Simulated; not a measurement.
Results of a calculation; reference values are marked as such.
Question: Coulomb parameter of the 6d shell of the rutherfordium ion Rf2+ in the model configuration [Rn] 5f14 6d1 7s1, as a second difference U = [E(n + 1) + E(n - 1) - 2 E(n)] / (1)^2 with all orbitals relaxed. "Bare": the charge of the atom changes with n. "Screened": the 7s shell takes up the change at fixed total charge, which measures U(6d,6d) + U(7s,7s) - 2 U(6d,7s). Level of theory: Dirac Kohn-Sham, PBE, spin-unpolarised, spherical densities, finite nucleus; open shells are shared between the two j in proportion to 2j + 1; Fermi nuclear charge, rms radius 5.95 fm (estimated from 0.836 A^(1/3) + 0.57 fm) (a radial shooting solver on a logarithmic mesh with Libxc functionals). Estimate both.

Answer: U(bare) = 9.108 eV, U(screened by 7s) = 0.296 eV.

Run times: 5 timed runs behind this took 0.21 to 0.25 s of wall time each (median 0.23 s), on one thread (processor not recorded).
